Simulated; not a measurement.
Reactions of C2H5NSi (`C#C[SiH2]N`).

Computed with an electronic-structure code on PBE0-D4/def2-TZVP structures; ΔE is electronic, products minus reactants. CCSD(T)/CBS is the MP2 limit (def2-TZVPP, def2-QZVPP) plus CCSD(T) − MP2 in def2-TZVPP, frozen cores. This one scheme is used for every species. Functionals use def2-TZVPP. One conformer a species, not always the lowest.

```tsv
reaction	CCSD(T)/CBS(def2) (kJ/mol)
`C#C[SiH2]N` → `C#CN` + `[SiH2]`	385
`C#C[SiH2]N` + H₂S → `C#CS` + `N[SiH3]`	90
`C#C[SiH2]N` + `BO` → `BO[SiH2]C#C` + NH₃	-37
`C#C[SiH2]N` + H–F → `C#C[SiH2]F` + NH₃	-81
`C#C[SiH2]N` + H₂ → `N[SiH3]` + acetylene	?
`C#C[SiH2]N` + `N[Si](O)(F)F` → `N[SiH2]O[Si](N)(F)F` + acetylene	?
`C#C[SiH2]N` + `CBF` → `C#C[SiH2]B(C)F` + NH₃	74
`C#C[SiH2]N` + H₂S → `N[SiH2]S` + acetylene	-22
`C#C[SiH2]N` → `C1=C[SiH2]N1`	?
`C#C[SiH2]N` → acetylene + `N[SiH]`	198
```

Problem. Fill in the missing values. (Best estimate.)

Solution. The calculation gave: `C#C[SiH2]N` + H₂ → `N[SiH3]` + acetylene: +25.8 kJ/mol; `C#C[SiH2]N` + `N[Si](O)(F)F` → `N[SiH2]O[Si](N)(F)F` + acetylene: -86.9 kJ/mol; `C#C[SiH2]N` → `C1=C[SiH2]N1`: +20.6 kJ/mol.

Largest T1 diagnostic: 0.015, for `N[SiH]`.

Wall-clock times of runs on species here: MP2/def2-QZVPP single point (7 runs), 9 to 36 s each. They ran on 2 to 4 threads of various AMD EPYC, Arm Neoverse and Intel Xeon processors (where recorded), plus one NVIDIA H100 GPU for one of the runs. Some shared hosts and GPUs; development build.
